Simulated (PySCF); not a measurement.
C4H3ClF2. Atoms are numbered in the order given.

```xyz
10

C     -2.3750    -0.0114    -1.4191
C     -1.6040    -0.2317    -0.1606
F     -2.4080    -0.4164     0.9047
C     -0.2985    -0.2604    -0.0204
C      1.0017    -0.2466     0.0767
F      1.7752    -1.3224    -0.0542
Cl     1.9475     1.1776     0.3930
H     -1.7041     0.1393    -2.2738
H     -3.0259    -0.8796    -1.6146
H     -3.0271     0.8704    -1.3061
```

Geometry optimised at B3LYP-D3(BJ)/def2-SVP.

The numbers are results of PySCF with PBE/def2-TZVP, not measurements.

Atomic charges (e):

| atom | IAO | meta-Löwdin |
|---|---|---|
| C1 | -0.45 | -0.36 |
| C2 | 0.31 | 0.30 |
| F3 | -0.25 | -0.24 |
| C4 | -0.16 | -0.16 |
| C5 | 0.24 | 0.25 |
| F6 | -0.22 | -0.21 |
| Cl7 | 0.01 | -0.01 |
| H8 | 0.17 | 0.14 |
| H9 | 0.17 | 0.14 |
| H10 | 0.17 | 0.14 |

Computed Mayer and Wiberg (Löwdin basis) orders of the bonds:
```csv
bond,Mayer,Wiberg
C1–C2,1.05,1.28
C2–F3,1.15,1.71
C2–C4,1.76,1.90
C4–C5,1.77,2.02
C5–F6,1.17,1.79
C5–Cl7,1.27,1.72
C1–H8,0.95,0.89
C1–H9,0.94,0.88
C1–H10,0.94,0.88
```
